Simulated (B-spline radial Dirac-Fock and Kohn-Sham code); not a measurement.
**Auger decay of the 4f5/2 hole in Cm**

System: the free curium atom, configuration [Rn] 5f7 6d1 7s2.

The run's input, task.json:

```json
{"items": [{
  "Z": 96,
  "q": 0,
  "cfg": [[1, 0, 2], [2, 0, 2], [2, 1, 6], [3, 0, 2], [3, 1, 6], [3, 2, 10], [4, 0, 2], [4, 1, 6], [4, 2, 10], [4, 3, 14], [5, 0, 2], [5, 1, 6], [5, 2, 10], [5, 3, 7], [6, 0, 2], [6, 1, 6], [6, 2, 1], [7, 0, 2]],
  "A": 247,
  "rrms": 5.8153,
  "do": ["binding", "quiet", "decay"],
  "holes": ["K", "L1", "L2", "L3", "M1", "M2", "M3", "M4", "M5", "N1", "N2", "N3", "N4", "N5", "N6", "N7"]
}]}
```

Launch: `python xray_run.py task.json out`

Model: one-electron (LDA, Dirac) transition rates at Dirac-Fock energies. Program: a radial finite-basis atomic code. Kinetic energies are configuration averages from the vacuum level; the two-hole energies are estimated from single-hole states.

```
transition  kinetic energy (eV)  width (meV)  share (%)
   N6-O2O4                21.36         7.20        1.5
   N6-O2O5                29.98         13.1        2.7
   N6-O1O6                74.12         35.1        7.3
   N6-O1O7                75.60         5.85        1.2
   N6-O3O4                92.01         37.3        7.7
   N6-O2P1                97.55         5.92        1.2
   N6-O3O5                104.5         29.8        6.1
   N6-O2P2                123.1         3.39        0.7
   N6-O2P3                136.0         5.52        1.1
   N6-O2O6                149.5         34.5        7.1
   N6-O2O7                150.7         7.26        1.5
   N6-O4O4                205.2         5.24        1.1
   N6-O4O5                215.9         11.0        2.3
   N6-O3O6                221.9         53.9       11.1
   N6-O3O7                223.5         2.87        0.6
   N6-O4P2                308.0         3.55        0.7
   N6-O4O6                335.6         48.7       10.1
   N6-O4O7                336.3         6.82        1.4
   N6-O5O6                345.9         71.6       14.8
   N6-O6P1                410.8         6.30        1.3
   N6-O6P2                435.9         5.65        1.2
   N6-O6P3                448.8         7.98        1.7
   N6-O6O6                463.5         17.3        3.6
   N6-O6O7                464.9         28.4        5.9
```

The listed channels hold 94 % of the non-radiative rate. Summed by principal shells, of 0.484 eV in all: NOO 87.0 %, NOP 12.2 %, NOQ 0.4 %.

Values without a named source are computed, but for edge energies of neutral atoms, which are taken from tables.
